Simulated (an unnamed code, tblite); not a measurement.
Cost and result up the ladder for Ga7P6H20⁻, a cluster cut from zinc blende GaP (hydrogen-capped) (33 atoms). Total charge -1; singlet. Geometry: PBE-D4/def2-SVP.

```xyz
33

Ga   -3.186   -1.426   -1.423
Ga    3.612    2.337   -0.771
Ga    1.013   -1.902   -1.227
Ga   -0.604    1.555   -1.466
Ga   -2.823    1.099    1.758
Ga    1.007    0.197    1.970
Ga   -1.582   -2.778    1.997
P     1.701    1.979   -2.195
P    -0.933   -0.715   -1.992
P    -3.018   -1.159    0.957
P     3.186    0.727    0.973
P     0.530   -1.948    1.128
P    -0.591    1.589    0.905
H    -3.324   -2.963   -1.805
H    -4.181   -0.352   -2.049
H     3.384    3.758   -0.100
H     4.952    1.983   -1.539
H     1.099   -3.360   -1.844
H     2.268   -0.919   -1.427
H    -1.491    2.680   -2.137
H    -3.834    2.058    0.993
H    -2.731    1.128    3.345
H     1.165    0.443    3.525
H    -1.829   -4.223    1.382
H    -1.542   -2.575    3.576
H     2.050    1.038   -3.211
H     1.657    3.149   -3.024
H    -0.838   -0.709   -3.424
H    -4.323   -1.535    1.421
H     3.863   -0.490    0.653
H     4.038    1.142    2.050
H     1.573   -2.740    1.715
H    -0.265    2.932    1.283
```

The unnamed code on 2 threads of AMD EPYC 7R13 on a shared host and a share (18 GiB) of an NVIDIA H100 80GB HBM3; xTB runs through tblite. Times are rough, summed over both states, and most runs start from the orbitals of an earlier one. PBE0-D4/def2-TZVP serves as the yardstick here, not as an exact answer. The other state is a doublet.

The xTB rows come from tblite. B3LYP takes the VWN-RPA correlation. Single mean-field runs in def2-TZVP are fitted with def2-universal-jkfit. HOMO above LUMO, or a gap near zero within one spin, warns that the state may not be the lowest or that an electron is smeared out.

Raw xTB energies of ions are shifted by several eV.

```tsv
level	functions	wall time	vertical IE (eV)	difference from PBE0-D4/def2-TZVP (eV)	remarks
GFN2-xTB	137	–	9.87	4.45	–
GFN1-xTB	157	–	9.35	3.93	–
PBE-D4/def2-TZVP (with forces)	678	27 s	4.90	-0.53	gap within one spin near zero (doublet)
B3LYP-D4/def2-TZVP (with forces)	678	39 s	5.40	-0.03	–
PBE0-D4/def2-TZVP	678	57 s	5.42	0.00	–
```
